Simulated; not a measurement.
Consider the ligand exchange at a Mg–C bond: `C[CH2][Mg][CH3]` + NH₃ → `C[CH2][Mg][NH2]` + CH₄.

Program: an electronic-structure code. Geometries: PBE0-D4/def2-TZVP. ΔE: electronic, gas phase. CCSD(T)/CBS is the MP2 limit (def2-TZVPP, def2-QZVPP) plus CCSD(T) − MP2 in def2-TZVPP, frozen cores. This one scheme is used for every species. DFT in def2-TZVPP. For Mg outer-core shells are correlated without core-valence functions, which leaves a few kJ/mol of doubt a bond. Each species was taken in one conformer, which may not be the lowest.

```csv
level,ΔE (kJ/mol)
B97M-V,-76.3
BLYP,-80.1
MP2/def2-QZVPP,-81.0
CCSD/CBS(def2),-78.0
```

(1) What does CCSD(T)/CBS give? (Estimate.)

Largest T1 diagnostic among the species: 0.009.

Answers

(1) The program gave: -76.6 kJ/mol. The listed levels differ from it by 0.3, -3.5, -4.4, -1.4 kJ/mol.

At CCSD(T), def2-SVP lies −12.2 kJ/mol from the extrapolated value and def2-TZVPP −1.2 kJ/mol. Leaving LDA and LC-ωPBE aside and taking each functional with its dispersion term where it has one, the values, not all of them listed here, spread over 9.7 kJ/mol, from CAM-B3LYP-D4 to PBE-D4.

CCSD(T)/CBS has its own doubt, a few kJ/mol and more with outer-core shells, so smaller differences from it don't rank the levels.

Wall-clock times of runs on species here (4 to 12 atoms): PBE0-D4/def2-TZVPP single point (4 runs), 0.25 to 2 s each; CCSD(T)/def2-TZVPP single point (4 runs), 0.55 s to 1.9 min each. They ran on 2 to 4 threads of AMD EPYC 7R13 or Arm Neoverse V2 (where recorded). Some hosts were shared, so the times are rough. The program was a development build.
